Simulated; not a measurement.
Start from `[F][Ge]([F])([F])[SH]` and change one atom or group to get `C[O][Ge]([F])([F])[F]`.

PBE0-D4/def2-TZVP geometries, multiplicity 1. Each molecule was computed in one conformer, which needn't be the lowest.

Scalar relativity is left out up to krypton.

```tsv
property	`[F][Ge]([F])([F])[SH]`
HOMO–LUMO gap (ωB97M-V/def2-TZVPP) / eV	11.81
HOMO energy (PBE/def2-TZVPP) / eV	-7.54
size of the dipole moment (PBE/def2-TZVPP) / D	2.42
HOMO energy (ωB97M-V/def2-TZVPP) / eV	-11.13
HOMO–LUMO gap (PBE/def2-TZVPP) / eV	5.07
LUMO energy (PBE0/def2-TZVPP) / eV	-1.42
```

(1) What does the change do to each property? (Best estimate.)

Answers

(1) The calculation gave: 
| property | `C[O][Ge]([F])([F])[F]` | shift |
| --- | --- | --- |
| HOMO–LUMO gap (ωB97M-V/def2-TZVPP) / eV | 12.88 | 1.07 |
| HOMO energy (PBE/def2-TZVPP) / eV | -7.68 | -0.14 |
| size of the dipole moment (PBE/def2-TZVPP) / D | 2.52 | 0.10 |
| HOMO energy (ωB97M-V/def2-TZVPP) / eV | -11.82 | -0.69 |
| HOMO–LUMO gap (PBE/def2-TZVPP) / eV | 5.51 | 0.44 |
| LUMO energy (PBE0/def2-TZVPP) / eV | -1.03 | 0.39 |

With PBE0 the HOMO falls by 0.49 eV and the LUMO rises by 0.39 eV, so the gap widens by about 0.88 eV. PBE moves the HOMO by -0.14 eV and ωB97M-V by -0.69 eV. Dipoles are sizes alone; their direction can turn.

Positive LUMOs are unbound, so they and the gaps depend on the basis.

Wall-clock times of runs on species here (6 to 9 atoms): PBE0-D4/def2-TZVPP single point (2 runs), 1.9 to 24 s each on 2 to 4 threads; PBE0-D4/def2-TZVP relaxation (2 runs), 14 s to 2.1 min each on 2 to 4 threads, plus one NVIDIA H100 GPU for one of the runs. The processor was Arm Neoverse V2 (where recorded). Some hosts and some GPUs were shared, so the times are rough. The program was a development build.
